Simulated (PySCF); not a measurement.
A homologous series of growing length: n-germane amino/cyano. All species are isolated molecules in the gas phase. One relaxed conformer stands for each flexible species; it need not be the lowest. Strings in code marks are SMILES. All members: neutral, multiplicity 1. Level: PBE0-D4/def2-TZVP // PBE0-D3(BJ)/def2-SVP (PySCF), beside PBE-D3(BJ)/def2-TZVP // PBE0-D3(BJ)/def2-SVP (PySCF) at the same geometries. 

```csv
species,"HOMO–LUMO gap, PBE (eV)","HOMO–LUMO gap, PBE0-D4 (eV)"
`N#[C][GeH2][GeH2][GeH2][GeH2][GeH2][NH2]`,4.17,withheld
`N#[C][GeH2][GeH2][GeH2][GeH2][NH2]`,4.35,6.51
`N#[C][GeH2][GeH2][GeH2][NH2]`,4.60,6.83
"`N#[C][GeH2][GeH2][NH2]` (C–Ge–Ge–N torsion 171°, Ge–Ge–N–H torsion -70°)",4.94,7.16
`N#[C][GeH2][NH2]` (C–Ge–N–H torsion 64°),5.00,7.39
```

Question: Fit y = a + b·x, y being the HOMO–LUMO gap at the first level, to the 4 complete rows by least squares, with x = the PBE value in eV. Give a, b and the rms residual, and predict the withheld value.

Answer: Means of the 4 rows: x̄ = 4.7225, ȳ = 6.9725 eV. Σ(x − x̄)² = 0.27808 and Σ(x − x̄)(y − ȳ) = 0.34638, so b = 1.246 and a = ȳ − b·x̄ = 1.088 eV. The rms residual is 0.055 eV. At x = 4.17 the line gives 6.28 eV, outside the range of the fitted rows. The run for `N#[C][GeH2][GeH2][GeH2][GeH2][GeH2][NH2]` gave 6.27 eV, so the line is off by 0.01 eV, within twice the rms residual.

Codes: PySCF.
